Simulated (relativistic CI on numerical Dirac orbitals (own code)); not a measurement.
## Radial parameters of Bk¹⁰⁺

Method of calculation: Dirac-Coulomb-Breit CI, separate exchange-only KLI orbitals for each configuration, QED by a radiative potential, unscaled Slater integrals (own radial code, finite nucleus).

Slater integrals F^k, G^k are unscaled and averaged over j, outside the closed core [Xe] 4f14 5d10 6s2; ζ comes from projecting the Hamiltonian with its Breit term on Σ l·s of the shell.

- 5f5 6p2: F^2(5f,5f) = 103220, F^4(5f,5f) = 68839, F^6(5f,5f) = 51086, ζ(5f) = 3957.4, F^2(6p,6p) = 77307, F^2(5f,6p) = 71823, G^2(5f,6p) = 41105, G^4(5f,6p) = 32192, ζ(6p) = 101400 cm⁻¹; <r>(5f) = 0.9891, <r^2>(5f) = 1.127, <r>(6p) = 1.396, <r^2>(6p) = 2.167 (bohr units).
- 5f6 7s: F^2(5f,5f) = 103160, F^4(5f,5f) = 68823, F^6(5f,5f) = 51081, ζ(5f) = 3727.4, G^3(5f,7s) = 8245.3 cm⁻¹; <r>(5f) = 0.9909, <r^2>(5f) = 1.131, <r>(7s) = 2.221, <r^2>(7s) = 5.442 (bohr units).

Averages of the first 2 configurations, taken without configuration mixing, which lowers the lowest level and can move excited configurations by several eV; other configurations of the list can lie among them:

```
Configuration  Parity  States  Average energy above the lowest level (eV)
      5f5 6p2     odd   30030                                        35.3
       5f6 7s    even    6006                                       101.3
```

Time and hardware: the run behind this needed 3.8 s of wall time on one thread (processor not recorded).
